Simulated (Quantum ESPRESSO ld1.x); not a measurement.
Results of a calculation; reference values are marked as such.
Ionisation ladder of neptunium, from Np I to Np XXII. Each ion is in the ground configuration listed by NIST, and IE = E(next ion) - E(this ion). Code: ld1.x of Quantum ESPRESSO 7.5. Model: Dirac Kohn-Sham, LDA (Slater exchange, Perdew-Zunger correlation), spin-unpolarised, spherical densities, point nucleus; open shells are shared between the two j in proportion to 2j + 1.

species        configuration  E (hartree)  IE, Delta-SCF (eV)  -e(HOMO) (eV)   HOMO  IE, NIST (eV)       kind  error (eV)
Np I        [Rn] 5f4 6d1 7s2    -28865.00               7.053          2.233  6d5/2          6.266       exp.      +0.787
Np II       [Rn] 5f4 6d1 7s1    -28864.74              10.515          7.892  6d5/2           11.5  semi-emp.      -0.985
Np III              [Rn] 5f5    -28864.35              20.596         14.036  5f7/2           19.7  semi-emp.      +0.896
Np IV               [Rn] 5f4    -28863.60              34.154         26.665  5f7/2           33.8  semi-emp.      +0.354
Np V                [Rn] 5f3    -28862.34              49.200         40.980  5f7/2             48     theory      +1.200
Np VI               [Rn] 5f2    -28860.53              65.474         56.629  5f7/2             65     theory      +0.474
Np VII              [Rn] 5f1    -28858.13              95.858         73.416  5f7/2             92     theory      +3.858
Np VIII         [Hg] 5f1 6p5    -28854.60              109.90         88.598  5f7/2            107     theory        +2.9
Np IX           [Hg] 5f1 6p4    -28850.56              124.29         104.27  5f7/2            121     theory        +3.3
Np X            [Hg] 5f1 6p3    -28846.00              139.00         120.40  5f7/2            136     theory        +3.0
Np XI           [Hg] 5f1 6p2    -28840.89              147.66         136.96  5f7/2            151     theory        -3.3
Np XII              [Hg] 6p2    -28835.46              171.26         158.19  6p3/2            179     theory        -7.7
Np XIII             [Hg] 6p1    -28829.17              186.85         173.45  6p3/2            196     theory        -9.2
Np XIV                  [Hg]    -28822.30              238.97         230.05  6s1/2            233     theory        +6.0
Np XV     [Xe] 4f14 5d10 6s1    -28813.52              256.87         247.91  6s1/2            252     theory        +4.9
Np XVI        [Xe] 4f14 5d10    -28804.08              360.47         343.07  5d5/2            355     theory        +5.5
Np XVII        [Xe] 4f14 5d9    -28790.83              387.71         369.96  5d5/2            382     theory        +5.7
Np XVIII       [Xe] 4f14 5d8    -28776.58              415.41         397.31  5d5/2            408     theory        +7.4
Np XIX         [Xe] 4f14 5d7    -28761.32              443.54         425.11  5d5/2            438     theory        +5.5
Np XX          [Xe] 4f14 5d6    -28745.02              472.10         453.33  5d5/2            466     theory        +6.1
Np XXI         [Xe] 4f14 5d5    -28727.67              501.08         481.98  5d5/2            495     theory        +6.1
Np XXII        [Xe] 4f14 5d4    -28709.26              530.45         511.04  5d5/2            535     theory        -4.5

Reference values: NIST Atomic Spectra Database (exp. = measured, semi-emp. = semi-empirical, theory = theoretical value adopted there). The ionisation energy per charge of the ion left behind rises most, in proportion, at Np XVI ([Xe] 4f14 5d10), from 17.125 to 22.530 eV. Against the entries that are not theoretical the mean signed error is +2.4 % and the largest +12.6 %. Spin polarisation and multiplet splitting are left out, so open shells lie too high by an amount that depends on their filling. Sharing an open shell by 2j + 1 raises it above the true ground level by a part of the spin-orbit splitting, which enters the differences from NIST.

Beside tabulated values, note that spin-unpolarised runs miss the spin-polarisation part of the exchange energy of open shells.

Time and hardware: 23 timed runs behind this took 0.8 to 1.6 s of wall time each (median 1.2 s), on one thread (processor not recorded).
